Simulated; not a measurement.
Family: M@Si12 hexagonal prisms. Isolated molecules, 0 K electronic values unless said otherwise. Each species was relaxed from one start; no search for lower structures was made at this level. All are neutral, run as singlets (W, Ru, Os) or doublets (V, Nb, Ta); multiplicities of some members were assumed. In the def2 sets, heavy atoms carry core potentials. Mulliken charges of a caged atom depend strongly on each element's basis set, so their differences between metals are no measure of real charge transfer; the Löwdin charge on the metal is negative in all six.

Level of theory: r2SCAN-D4/def2-TZVP // r2SCAN-D4/def2-SVP.

```json
[
 {"species": "M = W", "coordination number": "?", "mean distance from the central atom to its bonded neighbours (Å)": "?", "charge on the central atom (Mulliken) (e)": "0.80"},
 {"species": "M = Ru (Ru@Si12)", "coordination number": "12", "mean distance from the central atom to its bonded neighbours (Å)": "2.627", "charge on the central atom (Mulliken) (e)": "0.05"},
 {"species": "M = Os", "coordination number": "12", "mean distance from the central atom to its bonded neighbours (Å)": "2.640", "charge on the central atom (Mulliken) (e)": "?"},
 {"species": "M = V (V@Si12)", "coordination number": "12", "mean distance from the central atom to its bonded neighbours (Å)": "2.638", "charge on the central atom (Mulliken) (e)": "?"},
 {"species": "M = Nb", "coordination number": "12", "mean distance from the central atom to its bonded neighbours (Å)": "2.692", "charge on the central atom (Mulliken) (e)": "0.03"},
 {"species": "M = Ta", "coordination number": "12", "mean distance from the central atom to its bonded neighbours (Å)": "2.698", "charge on the central atom (Mulliken) (e)": "0.77"}
]
```

Task: Some entries are withheld; supply them.

Result: 
- M = W, coordination number: 12
- M = W, mean distance from the central atom to its bonded neighbours (Å): 2.667
- M = Os, charge on the central atom (Mulliken) (e): 1.39
- M = V (V@Si12), charge on the central atom (Mulliken) (e): 0.61
